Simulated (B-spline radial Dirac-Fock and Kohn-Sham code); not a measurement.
## How the binding energies of Cf⁷⁸⁺ add up

System: californium as Cf⁷⁸⁺, configuration 1s2 2s2 2p6 3s2 3p6 3d2; nuclear rms radius 5.8435 fm (A = 251).

The run's input, task.json:

```json
{"items": [{
  "Z": 98,
  "q": 78,
  "cfg": [[1, 0, 2], [2, 0, 2], [2, 1, 6], [3, 0, 2], [3, 1, 6], [3, 2, 2]],
  "A": 251,
  "rrms": 5.8435,
  "do": ["binding"]
}]}
```

Launch: `python xray_run.py task.json out`

These are calculated numbers from a radial atomic solver; the model is Dirac-Fock energy differences between relaxed states, corrected for Breit and QED terms. Electron correlation is not included. Energies are counted from the vacuum level.

All terms are in eV, carry their sign (relaxation lowers the binding energy) and add up to the binding energy; ⟨r⟩ is the mean radius of the orbital in the initial state.

```tsv
subshell	−ε (Koopmans)	relaxation	Breit	QED	binding energy	⟨r⟩ (bohr)
1s	142795.2	-47.44	-600.82	-322.32	141824.7	0.012
2s	32840.0	-12.04	-77.25	-56.68	32694.1	0.051
2p1/2	31991.3	-16.19	-125.01	-6.72	31843.4	0.041
2p3/2	26647.3	-11.48	-61.36	-8.25	26566.2	0.052
3s	12712.8	-1.63	-18.66	-14.80	12677.7	0.127
3p1/2	12361.3	-2.14	-30.26	-2.43	12326.5	0.119
3p3/2	10954.3	-1.46	-14.76	-2.78	10935.3	0.135
3d	10383.1	-1.96	-9.13	0.18	10372.2	0.120
```

For the deepest level, K (1s), the Breit terms make up -0.424 % of the binding energy, QED -0.227 % and orbital relaxation -0.033 %.

Going to the tabulated ground configuration of the next ion removes an electron from M4,5 (3d), computed at 10372.2 eV. NIST lists 10550 ± 120 eV as the ionisation energy of this species (theoretical), +177.82 eV from the computed value. Where a p, d or f shell is open in either ion the computed value averages over both j values and all terms, while the table refers to the lowest levels; that difference holds spin-orbit splitting (largest in heavy or highly charged ions), term energies where several electrons share open shells, and correlation, and it can reach 10 % or more.
